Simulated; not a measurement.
[Ni(NCS)(NH3)5]+ (CH15N6NiS⁺) was relaxed with PBE-D4 (def2-SVP) in these states: charge +1 singlet, charge +1 triplet. The geometries follow in no particular order.

A:

```tsv
atom	x (Å)	y (Å)	z (Å)
Ni1	-0.078	0.092	-0.095
N2	-0.825	-1.578	0.916
C3	-0.085	-2.230	1.621
S4	0.986	-3.023	2.529
N5	0.531	1.827	-1.198
H6	1.389	1.696	-1.754
H7	0.718	2.653	-0.610
H8	-0.181	2.138	-1.875
N9	1.927	-0.244	0.610
H10	2.632	-0.494	-0.099
H11	1.905	-1.061	1.260
H12	2.365	0.517	1.150
N13	-2.153	0.268	-0.687
H14	-2.732	1.052	-0.354
H15	-2.456	-0.569	-0.159
H16	-2.439	0.116	-1.665
N17	-0.540	1.151	1.715
H18	-1.057	0.409	2.214
H19	-1.155	1.978	1.703
H20	0.241	1.401	2.338
N21	0.236	-1.282	-1.710
H22	-0.238	-2.109	-1.310
H23	1.199	-1.590	-1.909
H24	-0.192	-1.117	-2.633
```

B:

Cartesian coordinates in Å:
```
Ni 0.371 0.443 -0.640
N 1.143 1.822 0.287
C 1.218 2.460 1.311
S 1.348 3.344 2.645
N -0.413 -1.040 -1.606
H -1.444 -1.040 -1.534
H -0.084 -1.984 -1.212
H -0.219 -1.070 -2.618
N -0.318 -0.207 1.017
H -0.966 0.534 1.499
H 0.471 -0.329 1.672
H -0.819 -1.107 0.994
N 1.101 1.257 -2.260
H 1.802 0.698 -2.771
H 1.587 2.099 -1.908
H 0.406 1.577 -2.953
N 0.490 -3.565 -0.581
H 1.328 -3.502 0.017
H 0.770 -4.174 -1.364
H -0.186 -4.127 -0.042
N -1.789 1.742 2.356
H -1.048 2.393 2.679
H -2.306 1.457 3.200
H -2.443 2.319 1.809
```

**Question.** Judge from the bond lengths which geometry belongs to which state (an estimate).

**Answer.** A is the charge +1 triplet (Ni1–N17 2.147 Å, Ni1–N21 2.144 Å, Ni1–N2 2.091 Å); B is the charge +1 singlet (Ni1–N17 4.011 Å, Ni1–N21 3.915 Å, Ni1–N2 1.832 Å).

The restricted singlet is unstable towards broken spin symmetry in Hartree–Fock (as tested in another run); at PBE-D4/def2-SVP this wasn't settled. At PBE0-D4/def2-TZVP a triplet lies 0.67 eV below the charge +1 singlet. The charge +1 singlet has come apart into loosely held pieces.

Timing: of two timed runs behind this (PBE-D4/def2-SVP relaxation; inputs of 24 atoms), the shorter needed 2.4 min of wall time and the longer 3.1 min, on 4 threads of Arm Neoverse V1. Launch command: `dft run in.yaml --threads 4 --pin off --events-out ev --progress --plain --max-ram 9574MiB`. The hosts were shared, and the program was a development build.
